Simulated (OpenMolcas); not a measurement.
## Ionisation energies of francium

```yaml
Program: OpenMolcas
Basis: ANO-RCC [12s11p8d5f2g]
Scalar_Hamiltonian: DKH2, point nucleus
Spin-orbit_coupling: state interaction with AMFI integrals over the reference wave functions, term energies averaged over their components
```

Active shells in each charge state: the valence s, p shells, with orbitals averaged over the low states. Where CASPT2's correlated closed shells are named, they are those of the first ion.

A. CASSCF
B. SS-CASPT2, IPEA 0.25 Eh, imaginary shift 0.1 Eh (closed shells correlated: 6s 6p)
C. SS-CASPT2, IPEA 0 Eh, imaginary shift 0.1 Eh (closed shells correlated: 6s 6p)
D. SS-CASPT2, IPEA 0.25 Eh, imaginary shift 0.1 Eh (closed shells correlated: 5d 6s 6p)
E. SS-CASPT2, IPEA 0.25 Eh, imaginary shift 0.1 Eh (closed shells correlated: none)

Energies in eV between the lowest computed levels, named as in B; reference values from the NIST Atomic Spectra Database with their kind.

| From | To | A | B | C | D | E | Spin-orbit share in B | Reference |
| --- | --- | --- | --- | --- | --- | --- | --- | --- |
| Fr 7s ²S_1/2 | Fr+ 6p⁶ ¹S₀ | 3.564 | 3.941 | 3.984 | 4.011 | 3.564 | +0.000 | 4.073 (measured) |

Error against the reference values, in %:

```tsv
From	Reference	A	B	C	D	E
Fr	measured	-12.5	-3.2	-2.2	-1.5	-12.5
```

Absolute error against the one measured value: A 0.51 eV, B 0.13 eV, C 0.09 eV, D 0.06 eV, E 0.51 eV. D lies closest.

The OpenMolcas run behind this needed 54 s of wall time on one thread of AMD EPYC 9R45 (Zen 5). The command was `pymolcas a.inp > a.log`. The host was shared with other jobs.
